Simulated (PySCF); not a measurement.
Telling isomers of C10H16 apart by NMR

Computed data (PySCF 2.14): structure optimised with GFN2-xTB, shielding tensors at PBE0/pcSseg-1 (GIAO). One averaged value for each set of equivalent atoms, one computed conformer, gas phase, relativity neglected.

References, each an isolated molecule treated in the same way: ¹H and ¹³C vs TMS. Where no couplings were computed, multiplicities follow the n + 1 count of equivalent neighbours, and m marks all less simple cases (inequivalent or close neighbours, rings, F or P nearby). Shifts are as computed. Against solution values, carbons near 30 ppm lie about +3 ppm off and those near 130 ppm about +5 ppm. Of 1211 compounds with measured shifts, 218 miss one by over three times the rms of a fit or turn the order of signals round; such compounds aren't used in these exercises.

(1) Tabulate the signals of `C1CC([C@]23CC[C@H](C2)C3)C1`, `C1C2CC3CC1CC(C2)C3`, `C1C[C@@H]2C[C@H](C1)[C@H]2C1CC1` and their relative energies.

(2) What is the quickest way to tell C1C2CC3CC1CC(C2)C3 from C1C[C@@H]2C[C@H](C1)[C@H]2C1CC1?

(3) What is the quickest way to tell C1CC([C@]23CC[C@H](C2)C3)C1 from C1C[C@@H]2C[C@H](C1)[C@H]2C1CC1?

(4) What is the quickest way to tell C1CC([C@]23CC[C@H](C2)C3)C1 from C1C2CC3CC1CC(C2)C3?

Results:

(1) 
```json
{"SMILES": "C1CC([C@]23CC[C@H](C2)C3)C1", "carbon types": "1×C 2×CH 7×CH2", "δC": "56.4, 38.0, 37.8, 37.2, 32.1, 31.7, 23.7, 16.7", "δH": "2.51 (m, 1H), 2.31 (m, 1H), 2.01 (m, 2H), 2.00 (m, 1H), 1.85 (m, 2H), 1.74 (m, 1H), 1.73 (m, 2H), 1.43 (m, 2H), 1.34 (m, 2H), 0.70 (m, 2H)", "E rel. (kcal/mol)": "57.6"}
{"SMILES": "C1C2CC3CC1CC(C2)C3", "carbon types": "4×CH 6×CH2", "δC": "40.8, 31.2", "δH": "1.83 (m, 12H), 1.79 (m, 4H)", "E rel. (kcal/mol)": "0.0"}
{"SMILES": "C1C[C@@H]2C[C@H](C1)[C@H]2C1CC1", "carbon types": "4×CH 6×CH2", "δC": "61.7, 39.3, 35.0, 23.4, 19.2, 16.1, 5.6", "δH": "2.11 (m, 2H), 2.05 (m, 2H), 2.01 (m, 1H), 2.00 (m, 1H), 1.67 (m, 2H), 1.60 (m, 1H), 1.57 (m, 1H), 0.95 (m, 1H), 0.49 (m, 2H), 0.02 (m, 2H), -0.02 (m, 1H)", "E rel. (kcal/mol)": "55.3"}
```

Energies are electronic energies at PBE0/pcSseg-1 on these geometries, without zero-point or thermal terms, each for the one conformer computed, which needn't be the lowest.

(2) Count the carbon signals: 2 against 7. The first has an sp3 CH in a ring at 31.2 ppm, the second a three-membered-ring carbon (CH2) at 5.6 ppm. Their most deshielded carbons lie at 40.8 and 61.7 ppm.

(3) Count the carbon signals: 8 against 7. The first has a quaternary sp3 carbon in a ring (C) at 56.4 ppm, the second an sp3 CH in a ring at 61.7 ppm.

(4) Count the carbon signals: 8 against 2. The first has a quaternary sp3 carbon in a ring (C) at 56.4 ppm, the second an sp3 CH in a ring at 31.2 ppm. Their most deshielded carbons lie at 56.4 and 40.8 ppm. In the proton spectra the most deshielded non-exchanging signals are 2.51 (m, 1H) and 1.83 (m, 12H).

Cost: 3 timed runs behind this (PBE0/pcSseg-1 NMR shielding; inputs of 26 atoms) took 64 to 93 s of wall time each, on one thread (processor not recorded).
